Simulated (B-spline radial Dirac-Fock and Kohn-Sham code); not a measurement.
Level of theory: ΔSCF Dirac-Fock with Breit, self-energy and vacuum polarisation, finite nucleus, configuration average; an atomic code on a B-spline grid. No correlation.

Question: An atom or ion in its tabulated ground configuration has these computed binding energies (the last is its least bound level). Which is it?

```csv
level,binding energy (eV)
K,14912.4
L1,3076.4
"L2,3",2887.2
```

Answer: Br²⁶⁺: Z = 35 with 9 electrons, [He] 2s2 2p5. The hydrogen-like estimate √(E/Ry) = 33.1 for the K level lies 1.9 below Z; the outermost level, at 2887.2 eV, fixes the charge.

Question: An atom or ion in its tabulated ground configuration has these computed binding energies (the last is its least bound level). Which is it?

```
level  binding energy (eV)
    K              80446.4
   L1              17629.2
   L2              17065.6
   L3              15429.3
   M1               6830.4
   M3               6180.1
 M4,5               5854.0
```

Answer: Ir⁵⁸⁺: Z = 77 with 19 electrons, [Ar] 3d1. The hydrogen-like estimate √(E/Ry) = 76.9 for the K level lies 0.1 below Z (screening lowers it, relativity raises it); the outermost level, at 5854.0 eV, fixes the charge.

Question: Identify the element and charge state from the binding energies below (tabulated ground configuration; the least bound level is included).

| level | binding energy (eV) |
| --- | --- |
| M1 | 10085.8 |
| M3 | 8097.8 |
| M4 | 7433.7 |
| N2 | 4092.9 |
| N4 | 3300.7 |
| N5 | 3212.7 |
| N6,7 | 2828.4 |

Answer: No⁵¹⁺: Z = 102 with 51 electrons, [Kr] 4d10 4f5.

Question: Identify the element and charge state from the binding energies below (tabulated ground configuration; the least bound level is included).

| level | binding energy (eV) |
| --- | --- |
| 2s | 40520.6 |
| 2p3/2 | 29789.3 |
| 3s | 13520.3 |
| 3p1/2 | 13026.0 |
| 4p3/2 | 5079.6 |
| 4d3/2 | 4728.4 |
| 4d5/2 | 4590.4 |

Answer: Ds⁶⁴⁺: Z = 110 with 46 electrons, [Kr] 4d10.

Question: Identify the element and charge state from the binding energies below (tabulated ground configuration; the least bound level is included).

```
level  binding energy (eV)
   1s             135782.0
   2s              26865.1
2p1/2              25954.3
3d3/2               5318.8
4d3/2               1794.9
5p3/2                969.2
   5d                836.6
```

Answer: Cf²⁹⁺: Z = 98 with 69 electrons, [Xe] 4f14 5d1. The hydrogen-like estimate √(E/Ry) = 99.9 for the K level lies 1.9 above Z (screening lowers it, relativity raises it); the outermost level, at 836.6 eV, fixes the charge.
